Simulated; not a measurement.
The numbers below are computed, except where a source is named.
Valence configurations of Db+ (all share [Rn]). Level of theory: scalar-relativistic Kohn-Sham, LDA (Slater exchange, Perdew-Wang correlation), spin-polarised, spherical densities, finite nucleus; open shells are filled with parallel spins first (spin-orbit coupling, left out, can overturn this in heavy ions); Fermi nuclear charge, rms radius 5.96 fm (estimated from 0.836 A^(1/3) + 0.57 fm) (a radial shooting solver on a logarithmic mesh with Libxc functionals). Energies are relative to 5f14 6d2 7s2; eigenvalues in eV for spin up.

valence,E (eV),moment (Bohr magnetons),e(5f),e(6d),e(7p),e(7s)
5f14 6d2 7s2,0.000,2,-32.494,-11.366,-,-14.020
5f14 6d1.5 7s2 7p0.5,2.322,2,-34.271,-12.556,-7.651,-14.925
5f14 6d1 7s2 7p1,4.917,2,-36.064,-13.737,-8.262,-15.802
5f14 6d2 7s1 7p1,5.722,4,-34.304,-13.048,-8.156,-15.525
5f13.5 6d2.5 7s2,10.945,3,-35.441,-12.115,-,-14.405
5f14 6d2 7p2,13.214,4,-36.111,-14.380,-8.928,-
5f14 6d1.5 7p2.5,16.088,4,-37.821,-15.487,-9.444,-
5f13 6d3 7s2,22.799,4,-38.390,-12.843,-,-14.758
5f13 6d2.5 7s2 7p0.5,25.737,4,-40.225,-14.100,-7.936,-15.691
5f13 6d2 7s2 7p1,28.975,4,-42.070,-15.344,-8.556,-16.593

NIST lists [Rn] 5f14 6d2 7s2 as the ground configuration; this level of theory agrees among the configurations tried. The energies are those of spherical high-spin densities, not of single terms.

Time and hardware: 10 timed runs behind this needed 0.45 to 0.47 s of wall time each (median 0.46 s), on one thread (processor not recorded).
